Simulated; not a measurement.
Reactions of `NC1=CC1`.

Computed with an electronic-structure code on PBE0-D4/def2-TZVP structures; ΔE is electronic, products minus reactants. CCSD(T)/CBS adds triple-zeta CCSD(T) − MP2 to the extrapolated MP2 energy (def2 sets, frozen cores). This one scheme is used for every species. DFT in def2-TZVPP. Elements past krypton have def2 core potentials. For I outer-core shells are correlated without core-valence functions, which leaves a few kJ/mol of doubt a bond. Each species was taken in one conformer, which may not be the lowest.

```csv
reaction,B97M-V (kcal/mol),B2PLYP (kcal/mol),MP2/CBS(def2) (kcal/mol)
`NC1=CC1` → `CN1C=C1`,34.8,33.6,33.3
`NC1=CC1` + CH₄ → `CC1=CC1` + NH₃,-0.4,-0.8,-2.8
`NC1=CC1` + HI → `IC1=CC1` + NH₃,2.4,1.5,-2.5
`NC1=CC1` → `C=CN=C`,-24.0,-26.2,-21.6
```

Question: Give the CCSD(T)/CBS values in the same order. (An estimate is asked.)

Answer: The calculation gave: 31.4, -3.0, -0.9, -26.0 kcal/mol.

Largest T1 diagnostic: 0.012, for `C=CN=C`.

Wall times of runs on species here: PBE0-D4/def2-TZVP vibrational analysis (8 runs), 1.7 s to 2.1 min each. They ran on 2 to 4 threads of various AMD EPYC and Arm Neoverse processors (where recorded). Some shared hosts; development build.
